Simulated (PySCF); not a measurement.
Species: C11H9N.
Numbering: `[cH:1]1[cH:2][cH:3][c:4](-[c:5]2[cH:6][cH:7][cH:8][cH:9][n:10]2)[cH:11][cH:12]1`

Geometry (PBE0-D3(BJ)/def2-SVP, Å), atoms numbered from 1 in this order:
```xyz
21
C11H9N angstrom
C      3.229   -0.125   -0.138
C      2.693    0.960    0.554
C      1.315    1.149    0.604
C      0.443    0.258   -0.039
C     -1.033    0.423   -0.012
C     -1.657    1.515    0.612
C     -3.044    1.601    0.599
C     -3.781    0.604   -0.033
C     -3.075   -0.441   -0.628
N     -1.753   -0.529   -0.619
C      0.995   -0.830   -0.730
C      2.371   -1.019   -0.780
H      4.310   -0.274   -0.176
H      3.354    1.666    1.063
H      0.925    2.005    1.158
H     -1.070    2.293    1.100
H     -3.545    2.445    1.080
H     -4.872    0.631   -0.067
H     -3.612   -1.249   -1.141
H      0.308   -1.519   -1.225
H      2.781   -1.873   -1.326
```

Probes without a nucleus sit at each ring's centroid and 1 Å off its mean plane on both sides; NICS is minus the shielding there, NICSzz its component along the normal. Level: GIAO PBE0/pcSseg-1 (PySCF, non-relativistic, gas phase) on the PBE0-D3(BJ)/def2-SVP geometry, one conformer.

Ring bond lengths (Å), with Mayer bond orders in brackets: C1–C2 1.394 (1.43), C2–C3 1.392 (1.46), C3–C4 1.402 (1.41), C4–C11 1.403 (1.43), C11–C12 1.391 (1.43), C12–C1 1.395 (1.42); C5–C6 1.404 (1.31), C6–C7 1.390 (1.46), C7–C8 1.392 (1.41), C8–C9 1.394 (1.39), C9–N10 1.325 (1.51), N10–C5 1.339 (1.46).

Q: Give the NICS values of each ring in ppm.

A: 
```csv
ring,type,NICS(0),"NICS(1), two faces","NICS(1)zz, two faces",rms pucker (Å),"centre to ring atoms, mean (Å)"
C1–C2–C3–C4–C11–C12,6-membered carbocycle; formal bonds all aromatic,-7.2,-10.4 / -10.4,-25.5 / -25.6,0.00,1.40
C5–C6–C7–C8–C9–N10,6-membered ring with N; formal bonds all aromatic,-5.7,-10.0 / -9.9,-24.2 / -24.1,0.00,1.37
```

Q: What do they say, and how far can they be read as aromaticity?

A: 
- C1–C2–C3–C4–C11–C12: mean NICS(1)zz -25.5 ppm, shielded. For a flat ring without four-coordinate atoms the NICS criterion counts such a value as aromatic.
- C5–C6–C7–C8–C9–N10: mean NICS(1)zz -24.1 ppm, shielded. For a flat ring without four-coordinate atoms the NICS criterion counts such a value as aromatic.

Q: How equal are the bonds by HOMA? HOMA = 1 − mean of α(R − Ropt)² over the ring bonds, with Krygowski's 1993 parameters (CC: Ropt 1.388 Å, α 257.7 Å⁻²; CN: Ropt 1.334 Å, α 93.52 Å⁻²).

A: 
- C1–C2–C3–C4–C11–C12: HOMA 0.98 = 1 − EN − GEO, with mean bond length 1.396 Å, EN = α(Ropt − mean)² = 0.017 and GEO = α × variance = 0.006. The geometric and the magnetic index point the same way.
- C5–C6–C7–C8–C9–N10: HOMA 0.98; the largest term is that of C5–C6, α(R − Ropt)² = 0.07. The geometric and the magnetic index point the same way.

Q: List the ring angles and the Hirshfeld charges of the ring atoms.

A: 
- C1–C2–C3–C4–C11–C12: C1 119.4° (-0.047 e), C2 120.2° (-0.051 e), C3 120.9° (-0.050 e), C4 118.3° (-0.011 e), C11 120.8° (-0.046 e), C12 120.3° (-0.048 e); sum 720.0° against 720° for a flat convex ring.
- C5–C6–C7–C8–C9–N10: C5 121.0° (+0.063 e), C6 119.2° (-0.053 e), C7 119.2° (-0.032 e), C8 117.6° (-0.056 e), C9 123.5° (+0.018 e), N10 119.5° (-0.141 e); sum 720.0° against 720° for a flat convex ring.

Q: How shielded are the nuclei of the rings and their hydrogens (means over atoms taken as equivalent)?

A: 
| atoms | environment | σ isotropic (ppm) | principal values of the symmetric part, first atom (ppm) |
| --- | --- | --- | --- |
| C1 | aromatic CH carbon | 49.0 | -62.2, 35.3, 173.8 |
| C2 (×2) | aromatic CH carbon | 50.6 | -59.8, 39.8, 173.6 |
| C3 (×2) | aromatic CH carbon | 53.2 | -49.1, 40.1, 175.9 |
| C4 | substituted aromatic carbon | 43.1 | -53.4, 18.8, 163.8 |
| C5 | substituted aromatic carbon | 25.3 | -75.2, 7.4, 143.8 |
| C6 | aromatic CH carbon | 62.6 | -44.8, 53.3, 179.3 |
| C7 | aromatic CH carbon | 42.5 | -73.0, 23.6, 176.8 |
| C8 | aromatic CH carbon | 57.5 | -54.0, 52.6, 173.9 |
| C9 | aromatic CH next to a ring nitrogen | 29.3 | -80.6, 26.5, 141.9 |
| N10 | pyridine-type nitrogen | -80.0 | -384.7, -151.5, 296.3 |
| H13 | aromatic hydrogen | 23.80 | 20.6, 24.2, 26.5 |
| H14 (×2) | aromatic hydrogen | 23.70 | 20.1, 24.3, 26.8 |
| H15 (×2) | aromatic hydrogen | 22.53 | 17.9, 23.2, 28.5 |
| H16 | aromatic hydrogen | 23.25 | 17.8, 22.6, 29.3 |

The list is cut; further classes of hydrogen are left out.

Q: How do the values depend on the level or the medium?

A: 
| level | NICS(0), C1–C2–C3–C4–C11–C12 | mean NICS(1)zz, C1–C2–C3–C4–C11–C12 | NICS(0), C5–C6–C7–C8–C9–N10 | mean NICS(1)zz, C5–C6–C7–C8–C9–N10 |
| --- | --- | --- | --- | --- |
| PBE0/pcSseg-1, gas | -7.2 | -25.5 | -5.7 | -24.1 |
| WP04/pcSseg-2, gas | -7.5 | -24.8 | -6.0 | -23.5 |

The geometry is the same throughout.

On 2 threads of an Intel Xeon Platinum 8488C, no GPU (shared host), this took 35 s wall, 83 s CPU and 1.9 GiB of memory at its peak. This is the whole shielding run at PBE0/pcSseg-1, SCF included.
